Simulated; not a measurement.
All-electron atom: neutral lawrencium in [Rn] 5f14 7p3 (not the ground configuration). Calculated with a radial shooting solver on a logarithmic mesh with Libxc functionals: Dirac Kohn-Sham, PBE, spin-unpolarised, spherical densities, point nucleus; open shells fill j = l - 1/2 first.

Unscreened Slater integrals over Kohn-Sham orbitals (cm^-1). Large and small components are both included.

integral          value
F0(7p3/2,7p3/2)   39697
F2(7p3/2,7p3/2)   21604
F0(7p3/2,7p1/2)   43098
G2(7p3/2,7p1/2)   21441
F0(7p3/2,5f7/2)   51746
F2(7p3/2,5f7/2)  6250.8
G2(7p3/2,5f7/2)  1537.0
G4(7p3/2,5f7/2)  1351.2
F0(7p3/2,5f5/2)   51818
F2(7p3/2,5f5/2)  6010.9
G2(7p3/2,5f5/2)  1468.8
G4(7p3/2,5f5/2)  1290.8
F0(7p1/2,7p1/2)   48036
F0(7p1/2,5f7/2)   62168
G4(7p1/2,5f7/2)  2010.2
F0(7p1/2,5f5/2)   62276
G2(7p1/2,5f5/2)  2145.4
F0(5f7/2,5f7/2)  199000
F2(5f7/2,5f7/2)   98188
F4(5f7/2,5f7/2)   64070
F6(5f7/2,5f7/2)   47054
F0(5f7/2,5f5/2)  202230
F2(5f7/2,5f5/2)   99891
F4(5f7/2,5f5/2)   65238
G2(5f7/2,5f5/2)   99691
G4(5f7/2,5f5/2)   65132
G6(5f7/2,5f5/2)   47863
F0(5f5/2,5f5/2)  205600
F2(5f5/2,5f5/2)  101780
F4(5f5/2,5f5/2)   66557

Run time: the run behind this took 0.31 s of wall time on one thread (processor not recorded).
